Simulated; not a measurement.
Ionisation ladder of terbium, from Tb22+ to Tb43+. Each ion is in the ground configuration listed by NIST, and IE = E(next ion) - E(this ion). All-electron calculation, scalar-relativistic Kohn-Sham, PBEsol, spin-polarised, spherical densities, finite nucleus; open shells are filled with parallel spins first (spin-orbit coupling, left out, can overturn this in heavy ions); Fermi nuclear charge, rms radius 5.06 fm. Program: a radial shooting solver on a logarithmic mesh with Libxc functionals.

| species | configuration | IE, Delta-SCF (eV) | <r> HOMO (bohr) | IE, NIST (eV) | kind | error (eV) |
|---|---|---|---|---|---|---|
| Tb22+ | [Kr] 4d7 | 733.64 | 0.548 | 732 | theory | +1.6 |
| Tb23+ | [Kr] 4d6 | 773.41 | 0.542 | 772 | theory | +1.4 |
| Tb24+ | [Kr] 4d5 | 824.38 | 0.536 | 816 | theory | +8.4 |
| Tb25+ | [Kr] 4d4 | 866.16 | 0.530 | 866 | theory | +0.2 |
| Tb26+ | [Kr] 4d3 | 908.42 | 0.525 | 909 | theory | -0.6 |
| Tb27+ | [Kr] 4d2 | 951.12 | 0.520 | 954 | theory | -2.9 |
| Tb28+ | [Kr] 4d1 | 994.18 | 0.515 | 997 | theory | -2.8 |
| Tb29+ | [Kr] | 1180.6 | 0.506 | 1165 | theory | +15.6 |
| Tb30+ | [Ar] 3d10 4s2 4p5 | 1224.0 | 0.502 | 1208 | theory | +16.0 |
| Tb31+ | [Ar] 3d10 4s2 4p4 | 1266.8 | 0.499 | 1256 | theory | +10.8 |
| Tb32+ | [Ar] 3d10 4s2 4p3 | 1322.8 | 0.495 | 1301 | theory | +21.8 |
| Tb33+ | [Ar] 3d10 4s2 4p2 | 1367.6 | 0.492 | 1393 | theory | -25.4 |
| Tb34+ | [Ar] 3d10 4s2 4p1 | 1411.8 | 0.488 | 1443 | theory | -31.2 |
| Tb35+ | [Ar] 3d10 4s2 | 1566.6 | 0.475 | 1559 | theory | +7.6 |
| Tb36+ | [Ar] 3d10 4s1 | 1617.2 | 0.472 | 1610 | semi-emp. | +6.8 |
| Tb37+ | [Ar] 3d10 | 2764.1 | 0.210 | 2750 | theory | +14.1 |
| Tb38+ | [Ar] 3d9 | 2869.6 | 0.208 | 2852 | theory | +17.6 |
| Tb39+ | [Ar] 3d8 | 2976.1 | 0.206 | 2961 | theory | +15.1 |
| Tb40+ | [Ar] 3d7 | 3083.5 | 0.204 | 3078 | theory | +5.5 |
| Tb41+ | [Ar] 3d6 | 3191.8 | 0.202 | 3189 | theory | +2.8 |
| Tb42+ | [Ar] 3d5 | 3332.5 | 0.200 | 3300 | theory | +32.5 |
| Tb43+ | [Ar] 3d4 | 3445.9 | 0.198 | 3458 | theory | -12.1 |

Reference values: NIST Atomic Spectra Database (exp. = measured, semi-emp. = semi-empirical, theory = theoretical value adopted there). Errors are taken from the NIST values before rounding. The ionisation energy per charge of the ion left behind rises most, in proportion, at Tb37+ ([Ar] 3d10), from 43.707 to 72.740 eV. Open shells are spherical and high-spin; term and fine-structure splittings are not resolved. Spin-orbit splitting is averaged out at the scalar-relativistic level.

Time and hardware: 23 timed runs behind this took 0.12 to 0.19 s of wall time each (median 0.16 s), on one thread (processor not recorded).
